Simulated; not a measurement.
**Molecular dynamics of AlH5O2S**

The input (input.yaml):

```yaml
crystal:
  periodic: [false, false, false]
  atoms:
    - { symbol: Al, position_ang: [-0.3857, -0.0951, 0.417] }
    - { symbol: H, position_ang: [-0.3359, 1.4527, -0.8529] }
    - { symbol: O, position_ang: [-1.1228, -1.2927, -0.4165] }
    - { symbol: O, position_ang: [-0.4711, 0.5182, 1.9253] }
    - { symbol: H, position_ang: [0.5838, 1.112, -0.8906] }
    - { symbol: S, position_ang: [2.044, 0.1087, -0.5849] }
    - { symbol: H, position_ang: [-1.5889, -2.0305, -0.7785] }
    - { symbol: H, position_ang: [-0.4378, 0.9183, 2.7789] }
    - { symbol: H, position_ang: [1.7145, -0.6915, -1.5977] }
magnetization:
  spin_polarized: true
basis:
  gaussian: { orbitals: STO-3G }
hamiltonian:
  xc: revpbe
  dispersion: d4
md:
  timestep: 0.5
  n_steps: 150
  ensemble: nve
  temperature: 1000.0
  initial_velocities: maxwell_boltzmann
  seed: 741459
```

Command:

```bash
$ dft run input.yaml --threads 1 --pin off --max-ram 2048MiB --backend cpu --events-out ev --progress --plain --runs-dir out
```

It starts from a rough guess of a transition structure, not a stationary point.

Output, in part (step lines, the closing report, with atoms numbered from 0):

```
md step     0: t =     0.00 fs  T =  1000.0 K  F+E_penalty+E_count = -21344.08514632 eV  E_kin = 0.904820 eV  conserved = -21343.18032632 eV  (25 SCF iters)
[... lines left out ...]
Total energy: -21345.48345257 eV, -784.4320483934 hartree
Atom 0 at    -0.792504     0.364817     0.120565 Å, force     0.720928    -2.887678     4.861706 eV/Å
Atom 1 at    -1.634929     1.551445    -0.388714 Å, force     0.513394    -0.454703    -0.313786 eV/Å
Atom 2 at    -0.820521    -1.474548    -0.221211 Å, force    -0.405167     1.696130     0.186313 eV/Å
Atom 3 at    -0.141891     0.139678     1.879925 Å, force    -0.269795    -0.751508    -2.213940 eV/Å
Atom 4 at     3.367778     0.126059    -0.178547 Å, force    -1.394445     0.156420    -0.043923 eV/Å
Atom 5 at     1.977310     0.039180    -0.492452 Å, force     2.115823    -1.355311    -2.161334 eV/Å
Atom 6 at    -0.793477    -1.955623     0.738200 Å, force     0.337303     1.424843    -0.859380 eV/Å
Atom 7 at    -0.375618     0.524185     2.834830 Å, force    -0.642984     0.871656    -1.618249 eV/Å
Atom 8 at     2.359150    -0.690531    -1.731552 Å, force    -0.975056     1.300153     2.162592 eV/Å
Dipole moment:     0.276113     0.239753    -0.126705 e Å
```

The steps, from the saved trajectory:

```json
{"time (fs)": "0.0", "T (K)": "1000", "potential energy less start (eV)": "0.000", "conserved less start (meV/atom)": "0.00"}
{"time (fs)": "2.5", "T (K)": "851", "potential energy less start (eV)": "0.134", "conserved less start (meV/atom)": "-0.04"}
{"time (fs)": "5.0", "T (K)": "780", "potential energy less start (eV)": "0.200", "conserved less start (meV/atom)": "0.16"}
{"time (fs)": "7.5", "T (K)": "1398", "potential energy less start (eV)": "-0.361", "conserved less start (meV/atom)": "-0.09"}
{"time (fs)": "10.0", "T (K)": "1971", "potential energy less start (eV)": "-0.884", "conserved less start (meV/atom)": "-0.64"}
{"time (fs)": "12.5", "T (K)": "2204", "potential energy less start (eV)": "-1.088", "conserved less start (meV/atom)": "0.20"}
{"time (fs)": "15.0", "T (K)": "3389", "potential energy less start (eV)": "-2.168", "conserved less start (meV/atom)": "-0.66"}
{"time (fs)": "17.5", "T (K)": "3521", "potential energy less start (eV)": "-2.283", "conserved less start (meV/atom)": "-0.19"}
{"time (fs)": "20.0", "T (K)": "2900", "potential energy less start (eV)": "-1.722", "conserved less start (meV/atom)": "-0.25"}
{"time (fs)": "22.5", "T (K)": "2468", "potential energy less start (eV)": "-1.328", "conserved less start (meV/atom)": "0.05"}
{"time (fs)": "25.0", "T (K)": "2707", "potential energy less start (eV)": "-1.552", "conserved less start (meV/atom)": "-0.84"}
{"time (fs)": "27.5", "T (K)": "2175", "potential energy less start (eV)": "-1.056", "conserved less start (meV/atom)": "0.87"}
{"time (fs)": "30.0", "T (K)": "3812", "potential energy less start (eV)": "-2.558", "conserved less start (meV/atom)": "-1.50"}
{"time (fs)": "32.5", "T (K)": "2799", "potential energy less start (eV)": "-1.626", "conserved less start (meV/atom)": "0.15"}
{"time (fs)": "35.0", "T (K)": "2547", "potential energy less start (eV)": "-1.403", "conserved less start (meV/atom)": "-0.36"}
{"time (fs)": "37.5", "T (K)": "2416", "potential energy less start (eV)": "-1.280", "conserved less start (meV/atom)": "0.10"}
{"time (fs)": "40.0", "T (K)": "2623", "potential energy less start (eV)": "-1.476", "conserved less start (meV/atom)": "-0.81"}
{"time (fs)": "42.5", "T (K)": "2388", "potential energy less start (eV)": "-1.253", "conserved less start (meV/atom)": "0.39"}
{"time (fs)": "45.0", "T (K)": "3534", "potential energy less start (eV)": "-2.299", "conserved less start (meV/atom)": "-0.66"}
{"time (fs)": "47.5", "T (K)": "3546", "potential energy less start (eV)": "-2.307", "conserved less start (meV/atom)": "-0.37"}
{"time (fs)": "50.0", "T (K)": "2514", "potential energy less start (eV)": "-1.371", "conserved less start (meV/atom)": "-0.10"}
{"time (fs)": "52.5", "T (K)": "2028", "potential energy less start (eV)": "-0.930", "conserved less start (meV/atom)": "0.06"}
{"time (fs)": "55.0", "T (K)": "2000", "potential energy less start (eV)": "-0.914", "conserved less start (meV/atom)": "-1.04"}
{"time (fs)": "57.5", "T (K)": "1487", "potential energy less start (eV)": "-0.434", "conserved less start (meV/atom)": "0.74"}
{"time (fs)": "60.0", "T (K)": "3240", "potential energy less start (eV)": "-2.040", "conserved less start (meV/atom)": "-1.49"}
{"time (fs)": "62.5", "T (K)": "2316", "potential energy less start (eV)": "-1.188", "conserved less start (meV/atom)": "0.26"}
{"time (fs)": "65.0", "T (K)": "2533", "potential energy less start (eV)": "-1.391", "conserved less start (meV/atom)": "-0.44"}
{"time (fs)": "67.5", "T (K)": "2563", "potential energy less start (eV)": "-1.413", "conserved less start (meV/atom)": "0.18"}
{"time (fs)": "70.0", "T (K)": "2538", "potential energy less start (eV)": "-1.403", "conserved less start (meV/atom)": "-1.25"}
{"time (fs)": "72.5", "T (K)": "1431", "potential energy less start (eV)": "-0.385", "conserved less start (meV/atom)": "0.65"}
{"time (fs)": "75.0", "T (K)": "2538", "potential energy less start (eV)": "-1.398", "conserved less start (meV/atom)": "-0.77"}
```

The run went to its last step. The conserved energy stayed within 1.6 meV per atom of its start (net change -0.77 meV per atom), so the integration is sound. The system heated up, since it started high on the potential surface and ran downhill. A run of 0.075 ps of so small a system gives no equilibrium averages. The orbitals stay closed-shell, which can raise the energy where a bond breaks towards radicals; this wasn't checked here. Limits of this set-up: minimal basis.

The step under study would form Al1–S6, H2–H5 and break Al1–H2, H5–S6. These pairs go: Al1–S6 2.64 → 2.86 Å, H2–H5 0.98 → 5.21 Å, Al1–H2 2.00 → 1.54 Å, H5–S6 1.80 → 1.43 Å. In the last frame they stand as before the step (other bonds may differ from the relaxed reactants and products). It ends as AlH3O2 + H2S. Pairs count as bonded within 1.25 times the sum of covalent radii (0.12 Å more for H–H).

Last frame:

```xyz
9
Properties=species:S:1:pos:R:3
Al -0.792 0.365 0.121
H -1.635 1.551 -0.389
O -0.821 -1.474 -0.221
O -0.142 0.140 1.880
H 3.368 0.126 -0.178
S 1.977 0.039 -0.492
H -0.793 -1.956 0.738
H -0.376 0.524 2.835
H 2.359 -0.691 -1.732
```

Run time: 4.8 min on 1 thread of Arm Neoverse V2 (shared host), peak memory 0.11 GiB.
